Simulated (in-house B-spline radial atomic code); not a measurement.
**Np II (Np+): [Ne] 3s2 (3p1/2)2 (3p3/2)3 3d10 4s2 4p6 4d10 4f14 5s2 5p6 5d10 5f4 6s2 6p6 6d1 7s2 (with a hole in an inner shell)**

Method: Dirac-Kohn-Sham B3LYP, spherical fractional occupations, Fermi nucleus of rms radius 5.74355 fm. Calculated with an all-electron radial atomic-structure program (B-spline basis).

Screening seen three ways: the hydrogenic charge with the same mean radius, Z_r = [3n² - l(l+1)]/(2<r>), the one with the same energy, Z_e = n√(-2ε), and Slater's rules. Values are occupation-weighted means over j. An effective charge above Z reflects the relativistic contraction of the inner shells.

```
shell  electrons   ε (eV)  <r> (bohr)     Z_r    Z_e  Slater
   1s          2  -119040     0.01344  111.59  93.54   92.70
   2s          2   -22456     0.05559  107.94  81.25   88.85
   2p          6   -18990     0.05183   96.48  74.72   88.85
   3s          2  -5760.3      0.1445   93.44  61.73   82.10
   3p          5  -4839.3      0.1467   85.23  56.58   82.10
   3d         10  -3788.9      0.1359   77.25  50.06   72.85
   4s          2  -1512.2      0.3126   76.79  42.17   66.10
   4p          6  -1183.3      0.3343   68.81  37.30   66.10
   4d         10  -812.45      0.3479   60.36  30.91   54.85
   4f         14  -445.51      0.3405   52.86  22.89   43.45
   5s          2   -354.3      0.6465   58.01  25.52   36.35
   5p          6  -248.59      0.7209   50.63  21.37   36.35
   5d         10  -125.79      0.8428   40.93  15.20   22.85
   6s          2  -64.209       1.406   38.40  13.03   12.85
   6p          6  -37.014       1.702   31.13   9.90   12.85
   5f          4  -16.322       1.261   24.97   5.48   14.95
   7s          2   -11.28       3.514   20.91   6.37    4.00
   6d          1  -9.3531       2.692   18.94   4.97    4.00
```

The least bound orbital is 6d5/2 at -9.066 eV, while the most diffuse is 7s1/2 (<r> = 3.514 bohr against 2.743 bohr): energy order and size order differ. The part-filled 3p shell lies below the filled 7s shell in orbital energy.

For the 1s electron the small component carries 13 % of the norm, the zero-frequency Breit interaction raises the level by 528.9 eV, self-energy by 366.1 eV, and vacuum polarisation lowers it by 92.79 eV.

Caution: exact exchange at fractional occupations of open shells leaves self-interaction of up to several eV.

The run behind this took 2.2 s (wall time) on one thread (processor not recorded).
